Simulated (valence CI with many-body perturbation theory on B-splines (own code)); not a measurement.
Hs25+: electric-dipole lines

Calculated by configuration interaction combined with many-body perturbation theory (CI+MBPT): five valence electrons over a frozen Dirac-Fock core [Xe] 4f14 5d10, a basis of 7 s, 7 p, 7 d, 7 f, 4 g, 2 h functions for each j, with the one-electron correlation potential Σ1, the two-electron term Σ2, the three-electron term Σ3, Breit, model QED; selected CI, second order for the rest, scaled by the run's own slope (own B-spline code, finite nucleus).

No measured levels were compared; by estimate terms of the open shell hold to a few per cent of their energy, and close levels can change places; configurations with another count of f electrons can be misplaced by thousands of cm⁻¹. Core correlation moves these levels by up to 14000 cm⁻¹, and in measured spectra 5 to 20 % of such shifts remained as error; rates that hang on mixing are uncertain with them. Among the levels kept, up to 360 cm⁻¹ of a level comes from second order outside the variational space, and about a tenth of that is noise between levels of different J, which matters for small intervals. The start configuration was taken from a lighter ion of the sequence.

Lines 1 to 50 of 152 in falling wavelength, among levels below 15.047 eV, chosen from the strongest by gf and those to the six lowest levels. Wavelengths and rates use the calculated energies, so an error of 2000 cm⁻¹ moves a line at 2447 nm by 49 % and its rate by three times that or more. Electric multipoles are in the length gauge, E1 and E2 with the static RPA response of the core. Weak lines are less certain than strong ones. Lines between different terms over intervals too small for the method are left out, as are lines whose strength nearly cancels. The highest levels of a list are the least certain.

Levels are named by their leading jj configuration (3d3/2^4 stands for four electrons in 3d with j = 3/2), which in mixed levels can hold well under half, so a name can repeat and another be missing. Letters in brackets count levels of one name in rising energy.

```
λ vac (nm)                            Upper                            Lower   A (s⁻¹)  log gf  Branch %
      2447   (5f5/2^2 5f7/2 6s^2) J=5/2 [a]               (5f5/2^4 6s) J=3/2  3.39e+00   -5.74       0.2
      2204      (5f5/2 5f7/2^2 6s^2) J=15/2    (5f5/2^3 5f7/2 6s) J=13/2 [b]  2.48e+00   -5.54       0.1
      1741               (5f5/2^4 6s) J=9/2  (5f5/2^2 5f7/2 6s^2) J=11/2 [a]  1.33e-01   -7.22       0.0
      1651                  (5f5/2^5) J=5/2     (5f5/2^3 5f7/2 6s) J=7/2 [c]  2.13e+01   -5.28       0.0
      1569     (5f5/2^3 5f7/2 6s) J=7/2 [a]   (5f5/2^2 5f7/2 6s^2) J=5/2 [b]  5.41e+00   -5.80       0.1
      1536      (5f5/2 5f7/2^2 6s^2) J=11/2    (5f5/2^3 5f7/2 6s) J=13/2 [b]  1.34e+01   -5.25       0.4
      1518      (5f5/2 5f7/2^2 6s^2) J=13/2    (5f5/2^3 5f7/2 6s) J=13/2 [a]  3.18e+00   -5.81       0.1
      1412  (5f5/2^2 5f7/2 6s^2) J=11/2 [b]    (5f5/2^3 5f7/2 6s) J=11/2 [a]  3.84e+00   -5.86       0.9
      1295      (5f5/2 5f7/2^2 6s^2) J=15/2        (5f5/2^3 5f7/2 6s) J=17/2  2.96e+01   -4.92       1.4
      1244   (5f5/2^2 5f7/2 6s^2) J=9/2 [a]               (5f5/2^4 6s) J=9/2  2.64e+01   -5.21       1.4
      1223     (5f5/2^3 5f7/2 6s) J=3/2 [a]   (5f5/2^2 5f7/2 6s^2) J=3/2 [b]  3.30e+01   -5.53       0.2
      1206     (5f5/2^3 5f7/2 6s) J=3/2 [a]       (5f5/2^2 5f7/2 6s^2) J=1/2  4.61e+01   -5.40       0.3
      1084   (5f5/2^2 5f7/2 6s^2) J=9/2 [b]     (5f5/2^3 5f7/2 6s) J=9/2 [a]  9.98e+00   -5.76       1.0
      1016    (5f5/2^3 5f7/2 6s) J=13/2 [b]      (5f5/2 5f7/2^2 6s^2) J=13/2  5.94e+00   -5.89       0.2
     903.2     (5f5/2^3 5f7/2 6s) J=5/2 [a]   (5f5/2^2 5f7/2 6s^2) J=3/2 [b]  5.60e+01   -5.39       0.3
     897.6   (5f5/2^2 5f7/2 6s^2) J=7/2 [b]               (5f5/2^4 6s) J=5/2  1.48e+01   -5.84       0.8
     892.8       (5f5/2 5f7/2^2 6s^2) J=9/2     (5f5/2^3 5f7/2 6s) J=9/2 [b]  1.34e+02   -4.80       2.5
     888.6     (5f5/2^3 5f7/2 6s) J=5/2 [a]   (5f5/2^2 5f7/2 6s^2) J=5/2 [b]  7.56e+01   -5.27       0.3
     802.7    (5f5/2^3 5f7/2 6s) J=15/2 [b]      (5f5/2 5f7/2^2 6s^2) J=13/2  3.52e+01   -5.26       0.6
     779.0      (5f5/2 5f7/2^2 6s^2) J=11/2    (5f5/2^3 5f7/2 6s) J=11/2 [b]  9.92e+01   -4.97       3.0
     718.8       (5f5/2 5f7/2^2 6s^2) J=7/2     (5f5/2^3 5f7/2 6s) J=9/2 [b]  1.72e+02   -4.97       3.8
     700.4     (5f5/2^3 5f7/2 6s) J=9/2 [b]  (5f5/2^2 5f7/2 6s^2) J=11/2 [b]  2.56e+01   -5.72       0.5
     680.3     (5f5/2^3 5f7/2 6s) J=7/2 [a]   (5f5/2^2 5f7/2 6s^2) J=7/2 [b]  1.47e+02   -5.09       2.4
     641.1     (5f5/2^3 5f7/2 6s) J=9/2 [a]   (5f5/2^2 5f7/2 6s^2) J=7/2 [a]  4.54e+02   -4.55       2.9
     629.7     (5f5/2^3 5f7/2 6s) J=7/2 [b]   (5f5/2^2 5f7/2 6s^2) J=5/2 [b]  8.77e+02   -4.38      11.7
     625.9    (5f5/2^3 5f7/2 6s) J=11/2 [c]      (5f5/2 5f7/2^2 6s^2) J=13/2  5.19e+01   -5.44       0.2
     608.3    (5f5/2^3 5f7/2 6s) J=13/2 [a]      (5f5/2^2 5f7/2 6s^2) J=15/2  2.17e+01   -5.77       7.4
     605.5               (5f5/2^4 6s) J=1/2   (5f5/2^2 5f7/2 6s^2) J=3/2 [b]  1.42e+02   -5.81       4.7
     601.4               (5f5/2^4 6s) J=1/2       (5f5/2^2 5f7/2 6s^2) J=1/2  5.85e+02   -5.20      19.5
     595.2                  (5f5/2^5) J=5/2     (5f5/2^3 5f7/2 6s) J=7/2 [b]  5.93e+01   -5.72       0.1
     570.5    (5f5/2^3 5f7/2 6s) J=11/2 [b]  (5f5/2^2 5f7/2 6s^2) J=11/2 [b]  4.86e+01   -5.55       0.7
     561.0   (5f5/2^2 5f7/2 6s^2) J=7/2 [a]               (5f5/2^4 6s) J=9/2  5.82e+02   -4.66      31.6
     557.3     (5f5/2^3 5f7/2 6s) J=5/2 [b]   (5f5/2^2 5f7/2 6s^2) J=5/2 [b]  2.12e+02   -5.23       4.7
     541.7       (5f5/2 5f7/2^2 6s^2) J=7/2     (5f5/2^3 5f7/2 6s) J=5/2 [a]  3.33e+01   -5.93       0.7
     527.5     (5f5/2^3 5f7/2 6s) J=7/2 [c]   (5f5/2^2 5f7/2 6s^2) J=9/2 [b]  4.82e+01   -5.79       0.3
     513.6   (5f5/2^2 5f7/2 6s^2) J=5/2 [b]               (5f5/2^4 6s) J=5/2  4.52e+02   -4.97      20.8
     508.9   (5f5/2^2 5f7/2 6s^2) J=3/2 [b]               (5f5/2^4 6s) J=5/2  2.50e+03   -4.41      71.4
     491.0   (5f5/2^2 5f7/2 6s^2) J=9/2 [a]               (5f5/2^4 6s) J=7/2  4.08e+01   -5.83       2.2
     445.9       (5f5/2 5f7/2^2 6s^2) J=3/2     (5f5/2^3 5f7/2 6s) J=5/2 [a]  1.04e+02   -5.91       1.6
     435.8      (5f5/2 5f7/2^2 6s^2) J=11/2    (5f5/2^3 5f7/2 6s) J=13/2 [a]  6.62e+02   -4.65      20.3
     433.8               (5f5/2^4 6s) J=3/2             (5f5/2^3 6s^2) J=5/2  2.80e+03   -4.50      19.7
     430.5    (5f5/2^3 5f7/2 6s) J=15/2 [a]      (5f5/2^2 5f7/2 6s^2) J=15/2  3.94e+01   -5.76      40.7
     428.4       (5f5/2 5f7/2^2 6s^2) J=7/2     (5f5/2^3 5f7/2 6s) J=7/2 [a]  6.91e+01   -5.82       1.5
     425.0     (5f5/2^3 5f7/2 6s) J=7/2 [a]   (5f5/2^2 5f7/2 6s^2) J=7/2 [a]  2.05e+03   -4.35      33.8
     421.4       (5f5/2^2 5f7/2 6s^2) J=1/2               (5f5/2^4 6s) J=3/2  1.54e+03   -5.09      52.4
     419.4   (5f5/2^2 5f7/2 6s^2) J=3/2 [b]               (5f5/2^4 6s) J=3/2  3.35e+02   -5.45       9.6
     419.2    (5f5/2^3 5f7/2 6s) J=13/2 [b]  (5f5/2^2 5f7/2 6s^2) J=11/2 [b]  4.39e+01   -5.79       1.3
     413.1     (5f5/2^3 5f7/2 6s) J=7/2 [b]   (5f5/2^2 5f7/2 6s^2) J=7/2 [b]  1.05e+03   -4.67      14.1
     411.2                  (5f5/2^5) J=5/2     (5f5/2^3 5f7/2 6s) J=3/2 [a]  9.30e+02   -4.85       1.8
     394.0     (5f5/2^3 5f7/2 6s) J=9/2 [a]   (5f5/2^2 5f7/2 6s^2) J=9/2 [a]  1.27e+03   -4.53       8.1
```

Question: How does gf follow from A for the line at 1569 nm?

Answer: gf = 1.4992 × (2J+1)_upper × A / σ², with σ = 6372 cm⁻¹ and 2J+1 = 8: gf = 1.60e-06.

Cost: the run behind this took 25 min of wall time on one thread of Intel Xeon at 2.3 GHz. The host was shared with other jobs.
